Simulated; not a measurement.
Db6+, 99 electrons, occupied as [Rn] 5f12 6f1 (not the ground configuration). Method: scalar-relativistic Kohn-Sham, BLYP, spin-polarised, spherical densities, finite nucleus; open shells are filled with parallel spins first (spin-orbit coupling, left out, can overturn this in heavy ions); Fermi nuclear charge, rms radius 5.96 fm (estimated from 0.836 A^(1/3) + 0.57 fm); computed with a radial shooting solver on a logarithmic mesh with Libxc functionals.

Radial electron density D(r) = 4 pi r^2 rho(r):

| r (bohr) | D(r) (e/bohr) | spin D(r) |
|---|---|---|
| 0.001208 | 56.20 | -0.0000565 |
| 0.001417 | 66.12 | -0.0000656 |
| 0.00165 | 76.56 | -0.0000750 |
| 0.001936 | 88.50 | -0.0000853 |
| 0.002254 | 100.5 | -0.0000954 |
| 0.002624 | 112.9 | -0.000105 |
| 0.003079 | 125.7 | -0.000115 |
| 0.003585 | 137.1 | -0.000124 |
| 0.004207 | 147.4 | -0.000133 |
| 0.004897 | 154.8 | -0.000143 |
| 0.005701 | 159.1 | -0.000155 |
| 0.00669 | 159.7 | -0.000174 |
| 0.007788 | 156.7 | -0.000206 |
| 0.00914 | 150.6 | -0.000262 |
| 0.01064 | 143.7 | -0.000348 |
| 0.01239 | 138.2 | -0.000476 |
| 0.01454 | 137.1 | -0.000662 |
| 0.01692 | 143.1 | -0.000881 |
| 0.01986 | 157.8 | -0.00113 |
| 0.02312 | 177.7 | -0.00133 |
| 0.02691 | 198.2 | -0.00139 |
| 0.03158 | 212.9 | -0.00114 |
| 0.03677 | 214.2 | -0.000269 |
| 0.04315 | 201.6 | 0.00213 |
| 0.05023 | 183.4 | 0.00761 |
| 0.05848 | 171.2 | 0.0200 |
| 0.06862 | 175.3 | 0.0486 |
| 0.07989 | 193.5 | 0.103 |
| 0.093 | 210.4 | 0.198 |
| 0.1091 | 207.4 | 0.354 |
| 0.1271 | 181.7 | 0.552 |
| 0.1491 | 150.2 | 0.771 |
| 0.1736 | 140.0 | 0.911 |
| 0.2021 | 151.4 | 0.891 |
| 0.2371 | 161.8 | 0.646 |
| 0.2761 | 146.7 | 0.280 |
| 0.324 | 108.2 | 0.00190 |
| 0.3771 | 75.16 | 0.121 |
| 0.4391 | 61.48 | 0.745 |
| 0.5152 | 61.25 | 1.77 |
| 0.5998 | 59.39 | 2.65 |
| 0.7039 | 49.82 | 3.03 |
| 0.8195 | 38.01 | 2.76 |
| 0.954 | 28.02 | 2.09 |
| 1.119 | 19.94 | 1.31 |
| 1.303 | 13.44 | 0.753 |
| 1.529 | 7.698 | 0.471 |
| 1.78 | 3.869 | 0.431 |
| 2.073 | 1.766 | 0.483 |
| 2.432 | 0.8432 | 0.506 |
| 2.832 | 0.5046 | 0.437 |
| 3.323 | 0.2958 | 0.288 |
| 3.869 | 0.1459 | 0.145 |
| 4.504 | 0.05362 | 0.0536 |
| 5.285 | 0.01273 | 0.0127 |
| 6.153 | 0.002125 | 0.00212 |
| 7.22 | 0.0001918 | 0.000192 |

D(r) has 5 maxima, at r = 0.00633, 0.0345, 0.0992, 0.235, 0.536 bohr, and minima at 0.0139, 0.0614, 0.171, 0.468 bohr, inside which lie 1.80, 10.65, 30.28, 63.22 electrons.

Timing: the calculation behind this needed 0.36 s of wall time on one thread (processor not recorded).
